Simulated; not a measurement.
Task: Cf, configuration [Xe] 4f14 5d10 5f11 6s1 6p6 7s2 (not the ground configuration). Calculated with a radial shooting solver on a logarithmic mesh with Libxc functionals: scalar-relativistic Kohn-Sham, AM05, spin-polarised, spherical densities, finite nucleus; open shells are filled with parallel spins first (spin-orbit coupling, left out, can overturn this in heavy ions); Fermi nuclear charge, rms radius 5.84 fm (estimated from 0.836 A^(1/3) + 0.57 fm). Some entries of the table are withheld. Estimate them.

orbital,occ.,eigenvalue (eV),r(max) (bohr),<1/r> (bohr^-1)
1s up,1,-135394.3,0.007217,137.9
1s down,1,-135394.2,0.007217,137.9
2s up,1,-25951.13,0.04373,32.56
2s down,1,-25951.05,0.04373,32.56
2p up,3,-21061.43,0.03807,26.20
2p down,3,-21061.36,0.03807,26.20
3s up,1,-6681.770,0.1243,11.93
3s down,1,-6681.350,0.1243,11.93
3p up,3,-5344.041,0.1287,10.16
3p down,3,-5343.603,0.1287,10.16
3d up,5,-4291.410,0.1055,9.354
3d down,5,-4291.047,0.1055,9.354
4s up,1,-1761.540,0.2759,5.228
4s down,1,-1761.200,0.2759,5.227
4p up,3,-1325.527,0.2979,4.518
4p down,3,-1325.201,0.2980,4.518
4d up,5,-925.0493,0.3004,4.079
4d down,5,-924.6888,0.3004,4.079
4f up,7,-514.5752,0.2575,3.741
4f down,7,-514.1023,0.2575,3.741
5s up,1,-401.0017,0.5635,2.409
5s down,1,-399.6952,0.5632,2.412
5p up,3,-261.9793,0.6298,2.054
5p down,3,-260.3597,0.6293,2.057
5d up,5,-126.6307,0.7048,1.718
5d down,5,-124.6566,0.7036,1.722
6s up,1,-57.3319,1.187,1.018
6s down,0,-54.9876,1.189,1.012
6p up,3,(1),(2),0.7850
6p down,3,(3),(4),0.7711
5f up,7,-4.8938,0.8767,1.130
7s up,1,-4.0371,3.237,0.3223
7s down,1,-3.8937,3.303,0.3158
5f down,4,-2.7685,0.8737,1.113
6d up,0,-0.9816,2.308,0.3733
6d down,0,-0.6703,2.477,0.3377

Result: 
(1) 6p up eigenvalue (eV): -25.1779
(2) 6p up r(max) (bohr): 1.442
(3) 6p down eigenvalue (eV): -23.4724
(4) 6p down r(max) (bohr): 1.454

Time and hardware: the run behind this needed 0.51 s of wall time on one thread (processor not recorded).
